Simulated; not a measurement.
Reaction R1 + R2 → P1, each structure at its B3LYP-D3(BJ)/def2-TZVP stationary point, reached from a drawn start (curvature not checked).
P1, FH3O (SMILES F.O) (charge 0, multiplicity 1):
```xyz
5

O      0.16547     0.06448     0.70985
H     -0.49293    -0.44976     1.19029
H      1.00741    -0.38758     0.83452
H     -0.22991     0.34158    -0.91023
F     -0.44993     0.43127    -1.82444
```
R1, H2O (SMILES O) (charge 0, multiplicity 1):
```xyz
3

O      0.0000     0.0000     0.3896
H      0.0000     0.7650    -0.1949
H      0.0000    -0.7650    -0.1949
```
R2: HF (SMILES F), charge 0, multiplicity 1.

P less R. No zero-point or thermal terms. One arrangement of each flexible species, with no search for the lowest. No counterpoise correction.

Correlated levels freeze the cores.

The values were computed with an electronic-structure code (Gaussian basis) for Hartree–Fock, density functionals and correlated methods. No computed number here is a measurement.

Question: Give the reaction energy at the level CCSD(T)/aug-cc-pVTZ.

Answer: -37 kJ/mol

Question: What is the computed reaction energy (CCSD(T)/aug-cc-pVDZ)?

Answer: -38 kJ/mol

Question: What reaction energy does SCS-MP2/aug-cc-pVTZ give?

Answer: -35 kJ/mol

The program is a first-principles code.
